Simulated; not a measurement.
Initial-state core-level shifts of the thorium ion Th2+ when its valence configuration changes from [Rn] 5f1 6d1. All-electron calculation, scalar-relativistic Kohn-Sham, PBEsol, spin-polarised, spherical densities, point nucleus; open shells are filled with parallel spins first (spin-orbit coupling, left out, can overturn this in heavy ions). Program: a radial shooting solver on a logarithmic mesh with Libxc functionals. Shifts are changes of the shell-averaged eigenvalues in eV (positive: less bound).

valence,3s,3p,4d,6p
5f0.5 6d1.5,-2.334,-2.333,-2.304,-1.075
5f1 7s1,-1.601,-1.601,-1.589,-1.392
5f1 6d0.5 7s0.5,-0.799,-0.799,-0.793,-0.700
6d2,-4.808,-4.807,-4.739,-2.171
5f0.5 6d1 7s0.5,-3.179,-3.178,-3.141,-1.796
5f1 7p1,-2.857,-2.857,-2.846,-2.564
5f2,+4.188,+4.187,+4.149,+2.041
6d1 7s1,-6.587,-6.585,-6.500,-3.645
6d1 7p1,-7.871,-7.868,-7.783,-4.816

Time and hardware: 10 timed runs behind this took 0.37 to 0.56 s of wall time each (median 0.43 s), on one thread (processor not recorded).
